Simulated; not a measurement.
Isolated molecules relaxed with PBE0-D4/def2-TZVP; ΔE leaves out vibrations. CBS: MP2 limit from def2 TZ/QZ plus the TZ coupled-cluster correction, frozen cores. Functionals use def2-TZVPP. Elements past krypton have def2 core potentials. For Br, In outer-core shells are correlated without core-valence functions, which leaves a few kJ/mol of doubt a bond. Scalar relativity is left out up to krypton. One conformer a species, not always the lowest.

Reaction (substitution at a C–C bond): `CB1N=C1C` + `[OH][In]([Cl])[Br]` → `C[O][In]([Cl])[Br]` + `CB1C=N1`

`CB1N=C1C`:

Z-matrix (Å, degrees):
```
C
B 1 1.545
H 1 1.092 2 112.5
H 1 1.096 2 108.9 3 119.2
H 1 1.092 2 112.1 3 -123.4
N 2 1.430 1 144.9 3 -17.5
C 2 1.452 1 161.3 3 166.1
C 7 1.471 2 166.0 1 -3.2
H 8 1.093 7 109.7 2 59.0
H 8 1.092 7 111.4 2 -179.3
H 8 1.093 7 109.7 2 -57.6
```

`[OH][In]([Cl])[Br]`:

Cartesian coordinates in Å:
```
O 0.830 -0.053 1.343
In -0.019 0.037 -0.423
Cl -2.319 -0.144 -0.541
Br 1.326 0.333 -2.422
H 0.181 -0.172 2.043
```

`C[O][In]([Cl])[Br]`:

Z-matrix (Å, degrees):
```
C
O 1 1.410
H 1 1.097 2 113.8
H 1 1.095 2 108.7 3 120.1
H 1 1.096 2 110.2 3 -121.3
In 2 1.958 1 122.3 3 15.0
Br 6 2.445 2 118.8 1 -3.8
Cl 6 2.294 2 119.1 1 177.2
```

`CB1C=N1`:

```xyz
8

C    -0.632   -0.366    0.994
B     0.147   -0.002   -0.287
C     0.983    0.707   -1.231
N     0.430   -0.397   -1.639
H    -0.161    0.018    1.900
H    -0.782   -1.443    1.091
H    -1.626    0.091    0.933
H     1.641    1.392   -1.760
```

CCSD(T)/CBS gives +95.1 kJ/mol.

Another level gave +94.6 kJ/mol. Which?
A. RPA@PBE/def2-TZVPP
B. CAM-B3LYP/def2-TZVPP
C. HF/def2-TZVPP
D. r2SCAN0/def2-TZVPP

B. CAM-B3LYP 94.6, r2SCAN0 99.9, HF/def2-TZVPP 89.2, RPA@PBE/def2-TZVPP 84.6 kJ/mol.

Largest T1 diagnostic among the species: 0.014.

In def2-TZVPP, CCSD(T) changes the Hartree–Fock value by +4.0 kJ/mol (the triples alone add −0.0 kJ/mol) and MP2 changes it by +11.6 kJ/mol. At CCSD(T), def2-SVP lies −12.2 kJ/mol from the extrapolated value and def2-TZVPP −1.9 kJ/mol. Leaving LDA and LC-ωPBE aside and taking each functional with its dispersion term where it has one, the values, not all of them listed here, spread over 9.9 kJ/mol, from BLYP-D4 to PBE-QIDH. LDA lies +4.6 kJ/mol from PBE without D4.

CCSD(T)/CBS has its own doubt, a few kJ/mol and more with outer-core shells, so smaller differences from it don't rank the levels.

Wall-clock times of runs on species here (5 to 11 atoms): BLYP-D4/def2-TZVPP single point (4 runs), 1.4 to 3.4 s each on 2 to 4 threads; PBE0-D4/def2-TZVPP single point (4 runs), 1.7 to 8 s each on 2 to 4 threads; PBE0-D4/def2-TZVP relaxation (4 runs), 13 to 48 s each on 2 to 4 threads, plus one NVIDIA H100 GPU for one of the runs; PBE0-D4/def2-TZVP vibrational analysis (4 runs), 60 s to 2.2 min each on 2 to 4 threads, plus one NVIDIA H100 GPU for one of the runs. They ran on various AMD EPYC, Arm Neoverse and Intel Xeon processors (where recorded). Some hosts and some GPUs were shared, so the times are rough. The program was a development build.
